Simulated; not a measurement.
`CB[SiH](O)Cl` + `O[Si](O)(F)F` → `O[SiH](Cl)O[Si](O)(F)F` + `BC`  (cleavage of the Si–B bond)

Program: an electronic-structure code. Geometries: PBE0-D4/def2-TZVP. ΔE: electronic, gas phase. CCSD(T)/CBS adds triple-zeta CCSD(T) − MP2 to the extrapolated MP2 energy (def2 sets, frozen cores). This one scheme is used for every species. Each species was taken in one conformer, which may not be the lowest.

```tsv
species	HF/def2-TZVPP energy (Eh)
`CB[SiH](O)Cl`	-889.51454
`O[Si](O)(F)F`	-639.14570
`O[SiH](Cl)O[Si](O)(F)F`	-1463.26020
`BC`	-65.46777
```

Work out ΔE.

ΔE = (-1463.26020) + (-65.46777) − (-889.51454) − (-639.14570) = -0.06773 Eh = -177.8 kJ/mol. CCSD(T)/CBS gives -156.3 kJ/mol.

Largest T1 diagnostic among the species: 0.011.

The D4 term adds −6.5 kJ/mol with B3LYP and −3.7 kJ/mol with PBE0; it sums over pairs of atoms, weighted by their polarisabilities, and B3LYP, whose exchange is more repulsive, gets the larger term. From PBE to PBE0 (25 % exact exchange), in def2-TZVPP and without D4, ΔE moves by −11.2 kJ/mol. In def2-TZVPP, CCSD(T) changes the Hartree–Fock value by +20.9 kJ/mol (the triples alone add +2.6 kJ/mol) and MP2 changes it by +15.8 kJ/mol.

B3LYP here is the variant with VWN-RPA as its local correlation; programs differ in this.

Wall times of runs on species here (7 to 11 atoms): PBE0-D4/def2-TZVPP single point (4 runs), 1.3 to 11 s each on 2 to 4 threads; PBE0-D4/def2-TZVP vibrational analysis (3 runs), 38 s to 2.1 min each on 2 threads, plus one NVIDIA H100 GPU for one of the runs. The processor was Arm Neoverse V1 (where recorded). Some hosts and some GPUs were shared, and the program was a development build.
